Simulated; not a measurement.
Several starts with the same atoms were relaxed. Cl2H4O2Si2, drawn as O[Si@H](Cl)[Si@H](O)Cl. Multiplicity 1 throughout.

Start A:

```xyz
10

O     -1.9649    -0.7261    -0.8319
Si    -0.7778    -0.8084     0.4051
Cl    -1.6969    -0.6124     2.2763
Si     0.7045     0.8408     0.1318
O      1.4579     0.6892    -1.4029
Cl     2.1526     0.7293     1.6403
H     -1.7004     0.0531    -1.3829
H     -0.0842    -2.1027     0.3331
H      0.0122     2.1353     0.2120
H      1.8970    -0.1982    -1.3810
```
Charge 0, spin multiplicity 1.

Method: B3LYP (VWN5)/def2-TZVP, restricted.

|  | start | first stationary point | final structure | point group; torsions Cl3-Si2-Si4-Cl6, H7-O1-Si2-Cl3, Cl6-Si4-O5-H10 (°) | ΔE (kcal/mol) |
|---|---|---|---|---|---|
| A | torsions set: Cl3-Si2-Si4-Cl6 = 60 deg, H7-O1-Si2-Cl3 = 120 deg, Cl6-Si4-O5-H10 = 60 deg | very flat minimum | same bonds | C2; 80, 61, 61 | 1.7 |
| B | force-field geometry of the drawing | minimum | same bonds | C2; -88, 75, 75 | 0.0 |
| C | torsions set: Cl3-Si2-Si4-Cl6 = -120 deg, H7-O1-Si2-Cl3 = 0 deg, Cl6-Si4-O5-H10 = 60 deg | minimum | same bonds | C1; -76, -66, 67 | 1.2 |
| D | torsions set: Cl3-Si2-Si4-Cl6 = 180 deg, H7-O1-Si2-Cl3 = 0 deg, Cl6-Si4-O5-H10 = -60 deg | minimum | same bonds | C1; 152, 77, -65 | 0.6 |
| E | torsions set: Cl3-Si2-Si4-Cl6 = 0 deg, H7-O1-Si2-Cl3 = -60 deg, Cl6-Si4-O5-H10 = 0 deg | minimum | same bonds | C2; -50, -59, -59 | 1.7 |

ΔE is the electronic energy of the final structure above the lowest one found. Bonds are judged by distance (1.2 times the sum of covalent radii, 1.32 for bridging hydrogen, 1.5 where pieces are held stiffly; atoms across a flat four-ring of two O, N, S or halogen bridges, and doubly bridged s-block atoms, are not joined). These are local relaxations, not a global search.
